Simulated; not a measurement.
## Nudged elastic band run: FGeH$_{4}$NO$_{2}$

Input file:

```yaml
crystal:
  periodic: [false, false, false]
  atoms:
    - { symbol: "N", position_ang: [-0.289658, 0.348031, -1.456974] }
    - { symbol: Ge, position_ang: [0.14694, 0.094787, 0.297359] }
    - { symbol: O, position_ang: [1.003267, -1.470853, 0.34614] }
    - { symbol: O, position_ang: [-1.292142, 0.201496, 1.348821] }
    - { symbol: F, position_ang: [1.204087, 1.303285, 1.021308] }
    - { symbol: H, position_ang: [-0.596248, 1.305236, -1.663507] }
    - { symbol: H, position_ang: [0.48209, 0.106666, -2.089801] }
    - { symbol: H, position_ang: [1.432769, -1.587655, 1.214799] }
    - { symbol: H, position_ang: [-2.002805, -0.347294, 0.964855] }
basis:
  gaussian: { orbitals: def2-SVP }
hamiltonian:
  xc: revpbe
  dispersion: d4
neb:
  order_check: false
  images: 5
  f_tol: 0.5
  max_iterations: 60
  initial_path: idpp
  final_atoms:
    - { symbol: "N", position_ang: [-0.14666187, 0.3200519, -1.58963125] }
    - { symbol: Ge, position_ang: [0.02931962, -0.03708886, 0.17759645] }
    - { symbol: O, position_ang: [0.98162975, -1.5406474, 0.30802448] }
    - { symbol: O, position_ang: [-1.61935202, -0.06953345, 0.85917877] }
    - { symbol: F, position_ang: [0.90644228, 1.12797867, 1.19184115] }
    - { symbol: H, position_ang: [-0.70141392, 1.15538769, -1.79934048] }
    - { symbol: H, position_ang: [0.73714125, 0.34370139, -2.10712298] }
    - { symbol: H, position_ang: [1.48922574, -1.53216136, 1.14175893] }
    - { symbol: H, position_ang: [-1.58803082, 0.18601041, 1.80069492] }
```

Launched with:

```bash
$ dft run input.yaml --threads 2 --pin off --max-ram 3072MiB --backend cpu --events-out ev --progress --plain --runs-dir out
```

Output, in part (warnings, iteration lines, the closing report on the highest movable image, with atoms numbered from 0):

```
NEB end point (image 0): max|allowed force component| = 9.702e-3 eV/Å (the criterion of neb.relax_end_points is 1.000e-1)
NEB end point (image 6): max|allowed force component| = 1.236e-3 eV/Å (the criterion of neb.relax_end_points is 1.000e-1)
NEB iter   1: max|band force component| = 9.482e-1 eV/Å  barrier→ = 0.1806 eV  barrier← = 0.1826 eV  Δτ_max = 0.0729 Å  (197 SCF iters)
NEB iter   2: max|band force component| = 5.121e-1 eV/Å  barrier→ = 0.1023 eV  barrier← = 0.1044 eV  Δτ_max = 0.1853 Å  (146 SCF iters)
NEB iter   3: max|band force component| = 3.352e-1 eV/Å  barrier→ = 0.0280 eV  barrier← = 0.0301 eV  CI = image 3  Δτ_max = 0.0000 Å  (294 SCF iters)
Total energy: -64866.84564581 eV, -2383.8126091564 hartree
Atom 0 at    -0.059084     0.474884    -1.552369 Å, force     0.010790    -0.025693    -0.087565 eV/Å
Atom 1 at     0.065500     0.052771     0.208319 Å, force    -0.018423    -0.321672     0.114458 eV/Å
Atom 2 at     0.634256    -1.639109     0.370518 Å, force    -0.047470     0.114973    -0.012721 eV/Å
Atom 3 at    -1.513278     0.333391     0.971552 Å, force    -0.141829     0.321572    -0.058720 eV/Å
Atom 4 at     1.237879     1.023483     1.102695 Å, force     0.081612     0.043691     0.067318 eV/Å
Atom 5 at    -0.497325     1.387805    -1.716573 Å, force    -0.018781     0.008235    -0.005097 eV/Å
Atom 6 at     0.854066     0.455087    -2.019224 Å, force     0.013652     0.043977    -0.043292 eV/Å
Atom 7 at     1.216508    -1.703205     1.151730 Å, force     0.023012     0.006648    -0.002242 eV/Å
Atom 8 at    -1.850221    -0.431410     1.466352 Å, force     0.097438    -0.191730     0.027861 eV/Å
Dipole moment:     0.059148    -0.075866    -0.038405 e Å
```

The run converged. The threshold of 0.5 eV/Å is loose, so the images may lie well off the minimum-energy path. The order of the stationary point at the top wasn't checked.

Final band (atoms are numbered from 1 in the order of the input):

| image | path coordinate (Å) | energy (eV) | dihedral F5–Ge2–O4–H9 (°) |
| --- | --- | --- | --- |
| 0 | 0.00 | 0.000 | 172 |
| 1 | 0.34 | 0.008 | -166 |
| 2 | 0.67 | 0.025 | -140 |
| 3 | 1.01 | 0.028 | -109 |
| 4 | 1.35 | 0.019 | -78 |
| 5 | 1.68 | 0.006 | -51 |
| 6 | 2.02 | -0.002 | -26 |

The run took 43 s on 2 threads of Arm Neoverse V1 (shared host), peak memory 0.15 GiB.
